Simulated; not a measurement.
Harmonic vibrations of C$_{2}$H$_{5}$ClGa, SMILES `[CH2][Ga]([CH3])[Cl]` radical by finite differences.

```yaml
crystal:
  periodic: [false, false, false]
  atoms:
    - {symbol: C, position_ang: [-1.109938, 1.350917, -0.903561]}
    - {symbol: Ga, position_ang: [-0.475989, -0.181541, 0.074318]}
    - {symbol: C, position_ang: [1.332323, -0.751660, 0.534596]}
    - {symbol: Cl, position_ang: [-2.070528, -1.470935, 0.773541]}
    - {symbol: H, position_ang: [-0.452920, 2.105217, -1.328023]}
    - {symbol: H, position_ang: [-2.167951, 1.526778, -1.073599]}
    - {symbol: H, position_ang: [1.492292, -1.776287, 0.193551]}
    - {symbol: H, position_ang: [2.089891, -0.104343, 0.091779]}
    - {symbol: H, position_ang: [1.451322, -0.744346, 1.620300]}
basis:
  gaussian: {orbitals: def2-TZVP}
magnetization: {spin_polarized: true, initial_magnetization: 1}
hamiltonian: {xc: pbe0, dispersion: d4}
phonons: {temperatures: {t_min: 298.15, t_max: 900, t_step: 200}}
```

```sh
$ dft run in.yaml --threads 4 --pin off --events-out ev --progress --plain --max-ram 10444MiB
```

Shortened log:

```
Functional definition: PBE0
mean field -67043.96039099 eV, -2463.8201003402 hartree, gradient 3.3e-5 eV, S^2 0.754366; 0 other end points of the search recorded, 0 dependent functions left out
mean field -67043.96021910 eV, -2463.8200940236 hartree, gradient 2.0e-6 eV, S^2 0.754366; 0 other end points of the search recorded, 0 dependent functions left out
mean field -67043.96024206 eV, -2463.8200948673 hartree, gradient 2.3e-6 eV, S^2 0.754367; 0 other end points of the search recorded, 0 dependent functions left out
mean field -67043.96032309 eV, -2463.8200978449 hartree, gradient 1.3e-6 eV, S^2 0.754368; 0 other end points of the search recorded, 0 dependent functions left out
mean field -67043.96025433 eV, -2463.8200953182 hartree, gradient 1.3e-6 eV, S^2 0.754365; 0 other end points of the search recorded, 0 dependent functions left out
mean field -67043.96032215 eV, -2463.8200978105 hartree, gradient 1.4e-6 eV, S^2 0.754366; 0 other end points of the search recorded, 0 dependent functions left out
mean field -67043.96036787 eV, -2463.8200994906 hartree, gradient 1.4e-6 eV, S^2 0.754367; 0 other end points of the search recorded, 0 dependent functions left out
mean field -67043.96031613 eV, -2463.8200975893 hartree, gradient 2.5e-6 eV, S^2 0.754369; 0 other end points of the search recorded, 0 dependent functions left out
mean field -67043.96031298 eV, -2463.8200974735 hartree, gradient 1.9e-6 eV, S^2 0.754364; 0 other end points of the search recorded, 0 dependent functions left out
mean field -67043.96032747 eV, -2463.8200980060 hartree, gradient 2.9e-6 eV, S^2 0.754361; 0 other end points of the search recorded, 0 dependent functions left out
mean field -67043.96033133 eV, -2463.8200981478 hartree, gradient 2.4e-6 eV, S^2 0.754372; 0 other end points of the search recorded, 0 dependent functions left out
mean field -67043.96035854 eV, -2463.8200991479 hartree, gradient 2.3e-6 eV, S^2 0.754370; 0 other end points of the search recorded, 0 dependent functions left out
mean field -67043.96035493 eV, -2463.8200990152 hartree, gradient 2.6e-6 eV, S^2 0.754363; 0 other end points of the search recorded, 0 dependent functions left out
mean field -67043.96030835 eV, -2463.8200973034 hartree, gradient 1.4e-6 eV, S^2 0.754368; 0 other end points of the search recorded, 0 dependent functions left out
mean field -67043.96024528 eV, -2463.8200949857 hartree, gradient 1.4e-6 eV, S^2 0.754365; 0 other end points of the search recorded, 0 dependent functions left out
mean field -67043.96023267 eV, -2463.8200945220 hartree, gradient 1.2e-6 eV, S^2 0.754365; 0 other end points of the search recorded, 0 dependent functions left out
mean field -67043.96024922 eV, -2463.8200951304 hartree, gradient 1.4e-6 eV, S^2 0.754367; 0 other end points of the search recorded, 0 dependent functions left out
mean field -67043.96025010 eV, -2463.8200951627 hartree, gradient 1.6e-6 eV, S^2 0.754367; 0 other end points of the search recorded, 0 dependent functions left out
mean field -67043.96023544 eV, -2463.8200946239 hartree, gradient 1.3e-6 eV, S^2 0.754366; 0 other end points of the search recorded, 0 dependent functions left out
mean field -67043.96032598 eV, -2463.8200979515 hartree, gradient 2.0e-6 eV, S^2 0.754366; 0 other end points of the search recorded, 0 dependent functions left out
mean field -67043.96040449 eV, -2463.8201008363 hartree, gradient 1.8e-6 eV, S^2 0.754367; 0 other end points of the search recorded, 0 dependent functions left out
mean field -67043.96034283 eV, -2463.8200985704 hartree, gradient 2.3e-6 eV, S^2 0.754366; 0 other end points of the search recorded, 0 dependent functions left out
mean field -67043.96040430 eV, -2463.8201008295 hartree, gradient 2.2e-6 eV, S^2 0.754367; 0 other end points of the search recorded, 0 dependent functions left out
mean field -67043.96040281 eV, -2463.8201007748 hartree, gradient 2.4e-6 eV, S^2 0.754367; 0 other end points of the search recorded, 0 dependent functions left out
mean field -67043.96036743 eV, -2463.8200994744 hartree, gradient 2.3e-6 eV, S^2 0.754366; 0 other end points of the search recorded, 0 dependent functions left out
mean field -67043.96034068 eV, -2463.8200984915 hartree, gradient 1.6e-6 eV, S^2 0.754371; 0 other end points of the search recorded, 0 dependent functions left out
mean field -67043.96034453 eV, -2463.8200986328 hartree, gradient 1.7e-6 eV, S^2 0.754362; 0 other end points of the search recorded, 0 dependent functions left out
mean field -67043.96034051 eV, -2463.8200984853 hartree, gradient 2.6e-6 eV, S^2 0.754371; 0 other end points of the search recorded, 0 dependent functions left out
mean field -67043.96033138 eV, -2463.8200981497 hartree, gradient 2.4e-6 eV, S^2 0.754362; 0 other end points of the search recorded, 0 dependent functions left out
mean field -67043.96036840 eV, -2463.8200995101 hartree, gradient 2.6e-6 eV, S^2 0.754364; 0 other end points of the search recorded, 0 dependent functions left out
mean field -67043.96037539 eV, -2463.8200997671 hartree, gradient 2.8e-6 eV, S^2 0.754369; 0 other end points of the search recorded, 0 dependent functions left out
mean field -67043.96028223 eV, -2463.8200963436 hartree, gradient 2.8e-6 eV, S^2 0.754360; 0 other end points of the search recorded, 0 dependent functions left out
mean field -67043.96029048 eV, -2463.8200966467 hartree, gradient 2.5e-6 eV, S^2 0.754373; 0 other end points of the search recorded, 0 dependent functions left out
mean field -67043.96038713 eV, -2463.8201001985 hartree, gradient 1.6e-6 eV, S^2 0.754367; 0 other end points of the search recorded, 0 dependent functions left out
mean field -67043.96037172 eV, -2463.8200996323 hartree, gradient 1.5e-6 eV, S^2 0.754365; 0 other end points of the search recorded, 0 dependent functions left out
mean field -67043.96037947 eV, -2463.8200999171 hartree, gradient 1.4e-6 eV, S^2 0.754365; 0 other end points of the search recorded, 0 dependent functions left out
mean field -67043.96038865 eV, -2463.8201002542 hartree, gradient 1.5e-6 eV, S^2 0.754367; 0 other end points of the search recorded, 0 dependent functions left out
mean field -67043.96038641 eV, -2463.8201001719 hartree, gradient 9.3e-7 eV, S^2 0.754366; 0 other end points of the search recorded, 0 dependent functions left out
mean field -67043.96036987 eV, -2463.8200995642 hartree, gradient 2.5e-6 eV, S^2 0.754366; 0 other end points of the search recorded, 0 dependent functions left out
mean field -67043.96029512 eV, -2463.8200968174 hartree, gradient 1.4e-6 eV, S^2 0.754366; 0 other end points of the search recorded, 0 dependent functions left out
mean field -67043.96029929 eV, -2463.8200969706 hartree, gradient 1.6e-6 eV, S^2 0.754367; 0 other end points of the search recorded, 0 dependent functions left out
mean field -67043.96036906 eV, -2463.8200995345 hartree, gradient 9.5e-7 eV, S^2 0.754366; 0 other end points of the search recorded, 0 dependent functions left out
mean field -67043.96036974 eV, -2463.8200995595 hartree, gradient 9.8e-7 eV, S^2 0.754366; 0 other end points of the search recorded, 0 dependent functions left out
mean field -67043.96034480 eV, -2463.8200986428 hartree, gradient 1.4e-6 eV, S^2 0.754366; 0 other end points of the search recorded, 0 dependent functions left out
mean field -67043.96032571 eV, -2463.8200979412 hartree, gradient 1.2e-6 eV, S^2 0.754367; 0 other end points of the search recorded, 0 dependent functions left out
mean field -67043.96034467 eV, -2463.8200986382 hartree, gradient 1.1e-6 eV, S^2 0.754366; 0 other end points of the search recorded, 0 dependent functions left out
mean field -67043.96034612 eV, -2463.8200986915 hartree, gradient 1.0e-6 eV, S^2 0.754366; 0 other end points of the search recorded, 0 dependent functions left out
mean field -67043.96036428 eV, -2463.8200993588 hartree, gradient 7.4e-7 eV, S^2 0.754366; 0 other end points of the search recorded, 0 dependent functions left out
mean field -67043.96036112 eV, -2463.8200992425 hartree, gradient 8.3e-7 eV, S^2 0.754366; 0 other end points of the search recorded, 0 dependent functions left out
mean field -67043.96038503 eV, -2463.8201001212 hartree, gradient 8.0e-7 eV, S^2 0.754366; 0 other end points of the search recorded, 0 dependent functions left out
mean field -67043.96037323 eV, -2463.8200996876 hartree, gradient 2.4e-6 eV, S^2 0.754366; 0 other end points of the search recorded, 0 dependent functions left out
mean field -67043.96037569 eV, -2463.8200997781 hartree, gradient 2.9e-6 eV, S^2 0.754366; 0 other end points of the search recorded, 0 dependent functions left out
mean field -67043.96038138 eV, -2463.8200999872 hartree, gradient 7.1e-7 eV, S^2 0.754366; 0 other end points of the search recorded, 0 dependent functions left out
mean field -67043.96029042 eV, -2463.8200966444 hartree, gradient 1.9e-6 eV, S^2 0.754367; 0 other end points of the search recorded, 0 dependent functions left out
mean field -67043.96028483 eV, -2463.8200964392 hartree, gradient 1.8e-6 eV, S^2 0.754366; 0 other end points of the search recorded, 0 dependent functions left out
Total energy: -67044.11815800 eV, -2463.8258981712 hartree
Atom 0 at    -1.109938     1.350917    -0.903561 Å, force     0.000307     0.000172    -0.000461 eV/Å
Atom 1 at    -0.475989    -0.181541     0.074318 Å, force     0.001346     0.000248     0.000150 eV/Å
Atom 2 at     1.332323    -0.751660     0.534596 Å, force    -0.001949     0.000390    -0.000088 eV/Å
Atom 3 at    -2.070528    -1.470935     0.773541 Å, force     0.000481    -0.000155     0.000609 eV/Å
Atom 4 at    -0.452920     2.105217    -1.328023 Å, force    -0.000164    -0.000818     0.000220 eV/Å
Atom 5 at    -2.167951     1.526778    -1.073599 Å, force    -0.000691     0.000590    -0.000264 eV/Å
Atom 6 at     1.492292    -1.776287     0.193551 Å, force     0.000256    -0.000296    -0.000397 eV/Å
Atom 7 at     2.089891    -0.104343     0.091779 Å, force     0.001085     0.000732    -0.000154 eV/Å
Atom 8 at     1.451322    -0.744346     1.620300 Å, force    -0.000670    -0.000863     0.000385 eV/Å
Dipole moment:     0.422838     0.353494    -0.191443 e Å
Vibrations: 41.03 139.33 147.19 156.93 200.54 396.40 573.80 605.57 651.38 676.63 705.95 765.36 1230.30 1375.83 1445.67 1446.55 3059.21 3134.61 3143.42 3158.40 3238.09 cm⁻¹, zero-point energy 1.629909 eV
```

It took 76 s on 4 threads of an Intel Xeon 6975P-C on a shared host, with 0.64 GiB of host memory at the peak.
